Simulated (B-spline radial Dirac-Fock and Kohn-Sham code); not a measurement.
# Auger decay of the 3d3/2 hole in Th⁴⁺

System: thorium as Th⁴⁺, configuration 1s2 2s2 2p6 3s2 3p6 3d10 4s2 4p6 4d10 4f14 5s2 5p6 5d10 6s2 6p6.

Method: a relativistic independent-particle model: LDA orbitals of the hole state, radiative multipoles to third order, Auger rates from the Coulomb interaction with a continuum orbital, Dirac-Fock energies. Computed with a radial finite-basis atomic code. Kinetic energies are configuration averages from the vacuum level; the two-hole energies are estimated from single-hole states.

| transition | kinetic energy (eV) | width (meV) | share (%) |
| --- | --- | --- | --- |
| M4-N1N4 | 1353.2 | 101 | 3.2 |
| M4-N2N4 | 1516.1 | 91.1 | 2.9 |
| M4-N3N4 | 1716.5 | 176 | 5.6 |
| M4-N4N4 | 1971.2 | 164 | 5.2 |
| M4-N4N5 | 2008.5 | 323 | 10.2 |
| M4-N4N6 | 2347.7 | 201 | 6.4 |
| M4-N4N7 | 2353.7 | 237 | 7.5 |
| M4-N5N6 | 2382.6 | 236 | 7.5 |
| M4-N6N6 | 2719.0 | 233 | 7.4 |
| M4-N6N7 | 2727.3 | 669 | 21.2 |

The listed channels hold 77 % of the non-radiative rate. Summed by principal shells, of 3.16 eV in all: MNN 84.0 %, MNO 13.3 %, MMO 0.8 %, MNP 0.8 %, MOO 0.7 %, MMP 0.3 %.
